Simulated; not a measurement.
Consider the ligand exchange at the In–Cl bond: `[CH3][In]([F])[Cl]` + H₂Se → `[CH3][In]([F])[SeH]` + HCl.

Computed with an electronic-structure code on PBE0-D4/def2-TZVP structures; ΔE is electronic, products minus reactants. CCSD(T)/CBS is the MP2 limit (def2-TZVPP, def2-QZVPP) plus CCSD(T) − MP2 in def2-TZVPP, frozen cores. This one scheme is used for every species. Functionals use def2-TZVPP. B3LYP here is the variant with VWN-RPA as its local correlation; programs differ in this. Elements past krypton have def2 core potentials. For In, Se outer-core shells are correlated without core-valence functions, which leaves a few kJ/mol of doubt a bond. Scalar relativity is left out up to krypton. Each species was taken in one conformer, which may not be the lowest.

`[CH3][In]([F])[Cl]`:

```xyz
7

C     0.508    0.646   -0.752
In   -0.494   -0.579    0.661
F    -2.390   -0.993    0.497
Cl    0.337   -1.620    2.555
H     0.995    1.468   -0.229
H     1.262    0.049   -1.264
H    -0.217    1.029   -1.468
```

H₂Se:

Cartesian coordinates in Å:
```
Se 0.594 -0.338 -0.026
H -0.817 -0.738 -0.062
H 0.223 1.076 0.088
```

`[CH3][In]([F])[SeH]`:

Cartesian coordinates in Å:
```
C 1.451 0.538 0.453
In -0.428 -0.196 -0.226
F -0.439 -0.969 -2.031
Se -2.735 -0.352 0.692
H 1.341 1.069 1.397
H 2.128 -0.307 0.581
H 1.856 1.206 -0.307
H -3.174 -0.989 -0.558
```

HCl:

Cartesian coordinates in Å:
```
Cl 0.512 0.248 0.291
H -0.512 -0.248 -0.291
```

```json
{"level": "r2SCAN-D4", "ΔE (kJ/mol)": "5.1", "difference from CCSD(T)/CBS": "3.0"}
{"level": "B3LYP-D4", "ΔE (kJ/mol)": "5.7", "difference from CCSD(T)/CBS": "3.6"}
{"level": "revPBE", "ΔE (kJ/mol)": "4.6", "difference from CCSD(T)/CBS": "2.5"}
{"level": "BLYP", "ΔE (kJ/mol)": "7.4", "difference from CCSD(T)/CBS": "5.3"}
{"level": "PBE0", "ΔE (kJ/mol)": "3.7", "difference from CCSD(T)/CBS": "1.6"}
{"level": "r2SCANh", "ΔE (kJ/mol)": "5.2", "difference from CCSD(T)/CBS": "3.1"}
{"level": "CAM-B3LYP", "ΔE (kJ/mol)": "10.0", "difference from CCSD(T)/CBS": "7.9"}
{"level": "HF/def2-SVP", "ΔE (kJ/mol)": "21.8", "difference from CCSD(T)/CBS": "19.7"}
{"level": "HF/def2-QZVPP", "ΔE (kJ/mol)": "18.7", "difference from CCSD(T)/CBS": "16.6"}
{"level": "HF/CBS(def2)", "ΔE (kJ/mol)": "18.8", "difference from CCSD(T)/CBS": "16.7"}
{"level": "CCSD(T)/CBS", "ΔE (kJ/mol)": "2.1", "difference from CCSD(T)/CBS": "0"}
```

Largest T1 diagnostic among the species: 0.014.

In def2-TZVPP, CCSD(T) changes the Hartree–Fock value by −14.5 kJ/mol (the triples alone add −1.5 kJ/mol) and MP2 changes it by −17.5 kJ/mol. Leaving LDA and LC-ωPBE aside and taking each functional with its dispersion term where it has one, the values, not all of them listed here, spread over 12.4 kJ/mol, from PBE-D4 to B97M-V. LDA lies −5.0 kJ/mol from PBE without D4.

CCSD(T)/CBS has its own doubt, a few kJ/mol and more with outer-core shells, so smaller differences from it don't rank the levels.

Wall times of runs on species here (2 to 8 atoms): PBE0-D4/def2-TZVPP single point (4 runs), 0.2 to 3.3 s each on 2 to 4 threads; CCSD(T)/def2-SVP single point (4 runs), 0.1 to 9.5 s each on 2 to 4 threads; LC-wPBE/def2-TZVPP single point (3 runs), 0.72 to 2.9 s each on 2 to 4 threads; B97M-V/def2-TZVPP single point (4 runs), 0.7 to 9 s each on 2 to 4 threads; MP2/def2-QZVPP single point (2 runs), 11 to 15 s each on 4 threads; PBE0-D4/def2-TZVP vibrational analysis (4 runs), 1.5 s to 1.9 min each on 2 to 4 threads. The processor was AMD EPYC 7R13 (where recorded). Some hosts were shared with other jobs. The program was a development build.
